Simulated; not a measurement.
# Energy profile

The step: C₂H₄BrCl (CC(Cl)Br) → C₂H₃Cl (C=CCl) + HBr; bonds formed: Br1–H8; bonds broken: Br1–C2, C5–H8 (atoms numbered as in the saddle structure below).

```xyz
8
angstrom
Br -2.3861 -0.5410 0.4232
C 0.4637 -0.6507 -0.1030
H 0.1098 -1.3049 -0.8900
Cl 1.1677 -1.4259 1.1879
C 0.3247 0.7455 -0.1645
H 0.8854 1.3283 0.5588
H 0.2732 1.1495 -1.1740
H -0.8384 0.6993 0.1616
```

Electronic energies by CCSD(T) at an estimated basis limit (MP2 extrapolated from triple and quadruple zeta, plus CCSD(T) − MP2 in triple zeta), on PBE0-D4/def2-TZVP structures; C₂H₄BrCl, singlet; no counterpoise correction. Program: an electronic-structure code. Basis: def2-TZVPP and def2-QZVPP. Cores are frozen in the correlated methods. Filled d shells of the heavier atoms are correlated. The def2 sets are not built for correlating such inner shells, so the correlated values are less sure here. Extrapolation: Hartree–Fock as exp(−7.88 √X), correlation as X^−2.97.

Task: Give the profile in eV, counted from the start structure. (An estimate is asked for; the value comes from the calculation.)

Result: Computed:
```tsv
point	eV
start structure	0.000
saddle	2.486
end structure	0.818
separated: HBr (Br1, H8; singlet) + C₂H₃Cl (linked as [CH2][CH][Cl]; C2, H3, Cl4, C5, H6, H7; singlet)	0.914
```

The T1 diagnostic stays at or below 0.028. The T1 diagnostic is large here, which may signal multireference character or strong orbital relaxation, so CCSD(T) is less sure.

For scale, one of the runs: CCSD(T)/def2-TZVPP, 208 basis functions, launched by `dft run in.yaml --threads 4 --pin off --events-out ev --progress --plain --max-ram 9574MiB`. Time: 75 s of wall clock on 4 CPU threads of a Oxide Virtual Turin-like; the host was shared. Peak host memory: 2.8 GiB.
